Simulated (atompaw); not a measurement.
Building the PAW (atompaw) potential for P (Z = 15) (PBEsol, scalar-relativistic).

The input file (atompaw 4.2.0.5):

```
P 15
GGA-PBESOL scalarrelativistic loggrid 1500 logderivrange -3 5 201
3 3 0 0 0 0
3 1 2.75
0 0 0
c
c
v
c
v
2
1.25 1.10 1.20 1.20
y
2.5
n
y
1.05
n
y
0.2
n
custom polynom gramschmidtortho sinc
3 0 vpsmatchnc
1.25
0.55
1.25
1.25
1.25
PWSCFOUT
UPFDX 0.0125d0 UPFXMIN -7.d0 UPFZMESH 15.d0
END
```

Command:

```bash
atompaw < P.input > P.log
```

The program printed (summary file):

```
[... start of the log left out ...]
 Total energy
   Total                    :     -682.50775957118628
   Valence                  :      -53.80855499046694

 PAW parameters:
       lmax =            2
         rc =    1.2576747230700704
        irc =          978
   rc_shape =    1.1073085230106281
    rc_vloc =    1.2086137106351933
    rc_core =    1.2086137106351933
   Vloc: VPS match (norm-conservation) with l= 3;e=   0.0000E+00
   Projector type: polynomial pseudization + Gram-Schmidt ortho.
   Sinc^2 compensation charge shape zeroed at   1.1073E+00

 Number of basis functions     5
 No.   n  nodes  l      Energy         Cp coeff         Occ
  1    3    2    0   -0.1182594E+01  0.1000000E+01  0.2000000E+01
  2  999    3    0    0.2500000E+01  0.8858317E+00  0.0000000E+00
  3    3    1    1   -0.5514428E+00  0.1000000E+01  0.2750000E+01
  4  999    2    1    0.1050000E+01  0.5716824E-02  0.0000000E+00
  5  999    0    2    0.2000000E+00  0.1000000E+01  0.0000000E+00

 Eigenvalues of overlap operator (in the basis of projectors):
    1       -8.64141913E+00
    2        1.76508884E+01
    3        1.30748786E+02
    4        1.63974485E+02
    5        8.01435845E+02

The overlap operator has at least one negative eigenvalue!
It might be not positive definite...
Program is stopping.
This probably means that your projectors are too similar
or that your PAW basis is incomplete.
Advice: try to change your input parameters (f.i. : reference energies).
```

The run stopped because the overlap operator built from these waves and projectors is not positive definite.

The run took about 1.1 s on one core of a shared server CPU.
